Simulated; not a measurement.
Start from `C[S][Zn][OH]` and change one element to get `C[S][Cd][OH]`.

PBE0-D4/def2-TZVP geometries, multiplicity 1. Each molecule was computed in one conformer, which needn't be the lowest.

Elements past krypton have def2 core potentials. Scalar relativity is left out up to krypton.

```csv
property,`C[S][Zn][OH]`
LUMO energy (ωB97M-V/def2-TZVPP) / eV,0.69
HOMO energy (PBE/def2-TZVPP) / eV,-5.67
LUMO energy (PBE0/def2-TZVPP) / eV,-0.88
HOMO energy (PBE0/def2-TZVPP) / eV,-6.86
LUMO energy (B3LYP/def2-TZVPP) / eV,-1.20
HOMO–LUMO gap (ωB97M-V/def2-TZVPP) / eV,9.73
```

(1) Give the same properties after the change, and the shifts. (An estimate is asked.)

## Answers

(1) The program gave:
```csv
property,`C[S][Cd][OH]`,shift
LUMO energy (ωB97M-V/def2-TZVPP) / eV,0.38,-0.31
HOMO energy (PBE/def2-TZVPP) / eV,-5.56,0.11
LUMO energy (PBE0/def2-TZVPP) / eV,-1.27,-0.39
HOMO energy (PBE0/def2-TZVPP) / eV,-6.74,0.12
LUMO energy (B3LYP/def2-TZVPP) / eV,-1.58,-0.38
HOMO–LUMO gap (ωB97M-V/def2-TZVPP) / eV,9.29,-0.44
```

With PBE0 the HOMO rises by 0.12 eV and the LUMO falls by 0.39 eV, so the gap narrows by about 0.51 eV. PBE moves the HOMO by 0.11 eV and ωB97M-V by 0.13 eV.

B3LYP here is the variant with VWN-RPA as its local correlation; programs differ in this.

Positive LUMOs are unbound, so they and the gaps depend on the basis.

Wall-clock times of runs on species here (8 atoms): PBE0-D4/def2-TZVPP single point (2 runs), 1.9 to 2.1 s each; wB97M-V/def2-TZVPP single point (2 runs), 6 to 8.5 s each; PBE0-D4/def2-TZVP relaxation (2 runs), 30 to 35 s each; PBE0-D4/def2-TZVP vibrational analysis, 72 s. They ran on 4 threads of Arm Neoverse V2 or Intel Xeon Platinum 8488C. The hosts were shared, so the times are rough. The program was a development build.
